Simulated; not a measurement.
Series: Si29H36 with surface Si-H replaced by Si-NH2. Isolated molecules, 0 K electronic values unless said otherwise. Each species was relaxed from one start; no search for lower structures was made at this level. All members: neutral, multiplicity 1. Level: PBE-D3(BJ)/def2-SVP.

| species | k (number of NH2 groups) | HOMO–LUMO gap (eV) |
|---|---|---|
| Si29H36 nanodot | 0 | withheld |
| Si29H35(NH2)1 nanodot, groups spread as far apart as possible | 1 | 3.26 |
| Si29H34(NH2)2 nanodot, groups spread as far apart as possible | 2 | 3.17 |
| Si29H32(NH2)4 nanodot, groups spread as far apart as possible | 4 | 3.18 |
| Si29H30(NH2)6 nanodot, groups spread as far apart as possible | 6 | 2.89 |
| Si29H27(NH2)9 nanodot, groups spread as far apart as possible | 9 | 2.76 |
| Si29H24(NH2)12 nanodot, groups spread as far apart as possible | 12 | 2.65 |

Q: Fit HOMO–LUMO gap = a + b·x to the 6 complete rows by least squares, with x = k, the number of NH2 groups. Give a, b and the rms residual, and predict the withheld value.

A: Means of the 6 rows: x̄ = 5.6667, ȳ = 2.985 eV. Σ(x − x̄)² = 89.333 and Σ(x − x̄)(y − ȳ) = -5.19, so b = -0.058 and a = ȳ − b·x̄ = 3.314 eV. The rms residual is 0.055 eV. At x = 0 the line gives 3.31 eV, outside the range of the fitted rows. The run for Si29H36 nanodot gave 3.78 eV, so the line is off by 0.47 eV, more than twice the rms residual.

Codes: unnamed code.
